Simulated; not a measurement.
The same molecule with X = B, Al, Ga, In. PBE0-D4/def2-TZVP geometries, multiplicity 1. Each molecule was computed in one conformer, which needn't be the lowest.

Elements past krypton have def2 core potentials. Scalar relativity is left out up to krypton.

```
 X              molecule  mean X–O bond length / Å  size of the dipole moment (PBE/def2-TZVPP) / D  HOMO–LUMO gap (ωB97M-V/def2-TZVPP) / eV  size of the dipole moment (B3LYP/def2-TZVPP) / D
 B           `COB(OC)OC`                     1.363                                            0.00                                    12.85                                              0.00
Al  `C[O][Al]([O]C)[O]C`                     1.678                                            0.00                                    11.71                                              0.00
In  `C[O][In]([O]C)[O]C`                     1.972                                            0.00                                    10.15                                              0.01
```

Task: Give the row for X = Ga, `C[O][Ga]([O]C)[O]C`. (Estimate.)

Result: the program gave:
| X | molecule | mean X–O bond length / Å | size of the dipole moment (PBE/def2-TZVPP) / D | HOMO–LUMO gap (ωB97M-V/def2-TZVPP) / eV | size of the dipole moment (B3LYP/def2-TZVPP) / D |
| --- | --- | --- | --- | --- | --- |
| Ga | `C[O][Ga]([O]C)[O]C` | 1.768 | 0.00 | 11.43 | 0.00 |

From B to In the mean X–O bond length rises at each step, by 0.609 Å in all; the HOMO–LUMO gap (ωB97M-V/def2-TZVPP) falls at each step, by 2.70 eV in all. Bonds lengthen as the atom grows down the group. Dipoles are sizes alone, and their direction can turn along the series.

B3LYP here is the variant with VWN-RPA as its local correlation; programs differ in this.

Positive LUMOs are unbound, so they and the gaps depend on the basis.

Wall-clock times of runs on species here (16 atoms): PBE0-D4/def2-TZVPP single point (4 runs), 2.3 to 8 s each; B97M-V/def2-TZVPP single point (4 runs), 3.3 to 12 s each; wB97M-V/def2-TZVPP single point (4 runs), 4.4 to 18 s each; PBE0-D4/def2-TZVP relaxation (4 runs), 42 to 91 s each; PBE0-D4/def2-TZVP vibrational analysis (4 runs), 2.2 to 3.6 min each. They ran on one NVIDIA H100 GPU, with 2 threads of AMD EPYC 7R13. The hosts and some GPUs were shared, and the program was a development build.
